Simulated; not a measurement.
**Worked example: the step energy**

An elementary step of C2H7BS, closed shell (C₂H₇BS ([CH3][B]([CH3])[SH]) → C₂H₅B ([CH2][B][CH3]) + H₂S (still joined by a long B–S bond); B–S, C–H broken or loosened, S–H formed or tightened). “Start” and “end” are the PBE0-D4/def2-TZVP structures reached by relaxing down either side of its saddle point, with the molecules still in contact.

Basis: def2-TZVPP and def2-QZVPP; cores frozen in the correlated methods.

Energies in eV:

| quantity | end | start |
| --- | --- | --- |
| Hartree–Fock, triple zeta (X = 3) | -13660.63117 | -13663.54914 |
| Hartree–Fock, quadruple zeta (X = 4) | -13661.08215 | -13663.98573 |
| MP2 correlation, X = 3 | -17.65578 | -17.33470 |
| MP2 correlation, X = 4 | -18.85477 | -18.53705 |
| CCSD(T) correlation, X = 3 | -19.87372 | -19.53354 |

**Question.** Work out the step energy at the basis limit: extrapolate Hartree–Fock as E(X) = E∞ + A exp(−7.88 √X) and the MP2 correlation as E(X) = E∞ + B X^−2.97 (the exponents that Neese and Valeev fitted for def2-TZVPP and QZVPP), then add CCSD(T) − MP2 in triple zeta.

**Answer.** Each step is linear, so take the differences first (end − start): Hartree–Fock 2.91797 (X = 3) and 2.90358 (X = 4); MP2 correlation -0.32108 and -0.31772; CCSD(T) correlation -0.34018.
Two points give E∞ = E(4) + w [E(4) − E(3)], with w = 1/(exp(7.88 (2 − √3)) − 1) = 0.1377 for Hartree–Fock and w = 1/((4/3)^2.97 − 1) = 0.7407 for the correlation.
Hartree–Fock: 2.90358 + 0.1377 × (-0.01439) = 2.9016 eV.
MP2 correlation: -0.31772 + 0.7407 × 0.00336 = -0.3152 eV.
CCSD(T) − MP2: -0.34018 − (-0.32108) = -0.0191 eV.
Sum: 2.9016 + (-0.3152) + (-0.0191) = 2.5673 eV, or 59.20 kcal/mol. Plain CCSD(T) in triple zeta gives 2.5778 eV, so the larger basis shifts the result by -0.0105 eV.

The T1 diagnostic stays at or below 0.013.

Labels in which every atom is bracketed show which atoms are joined, not bond orders.

For scale, one of the runs: CCSD(T)/def2-TZVPP, 233 basis functions, launched by `dft run in.yaml --threads 4 --pin off --events-out ev --progress --plain --max-ram 9574MiB`. The run took 69 s on 4 CPU threads of an Arm Neoverse V1 (shared host), with 4.1 GiB of host memory at its peak.
